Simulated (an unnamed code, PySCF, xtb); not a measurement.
Reaction R1 + R2 → P1, each structure at its B3LYP-D3(BJ)/def2-TZVP stationary point, reached from a drawn start (curvature not checked).
P1, CH6O (SMILES C.O) (charge 0, multiplicity 1):
```xyz
8

C     -0.767    -0.622    -0.632
H     -0.991     0.393    -0.308
H      0.196    -0.646    -1.141
H     -1.543    -0.961    -1.317
H     -0.740    -1.288     0.231
O      1.405     1.231     1.376
H      0.869     0.432     1.335
H      1.572     1.462     0.456
```
R1: CH4 (SMILES C), charge 0, multiplicity 1.
R2: H2O (SMILES O), charge 0, multiplicity 1.

P less R. No zero-point or thermal terms. One arrangement of each flexible species, with no search for the lowest. No counterpoise correction.

Frozen-core correlation throughout. CBS: X⁻³ extrapolation of the correlation energy, Hartree–Fock from the larger set.

Run with the unnamed code with Gaussian orbitals; PySCF for the D3/D4 terms; xtb for the GFN methods. No computed number here is a measurement.

| level | reaction energy (meV) |
|---|---|
| GFN2-xTB | -37.3 |
| BLYP-D4/def2-TZVPPD | -16.8 |
| revPBE/def2-TZVPPD | 19.0 |
| PBE0/def2-TZVPPD | -16.6 |
| CAM-B3LYP-D4/def2-TZVPPD | -31.7 |
| B2PLYP/def2-TZVPPD | -10.6 |
| MP2/aug-cc-pVQZ | -31.6 |
| MP2/CBS(aug-cc-pVTZ, aug-cc-pVQZ) | … |
| CCSD(T)/aug-cc-pVDZ | … |

Task: Some entries are withheld; supply them.

Result: 
- MP2/CBS(aug-cc-pVTZ, aug-cc-pVQZ), reaction energy (meV): -30.2
- CCSD(T)/aug-cc-pVDZ, reaction energy (meV): -47.4
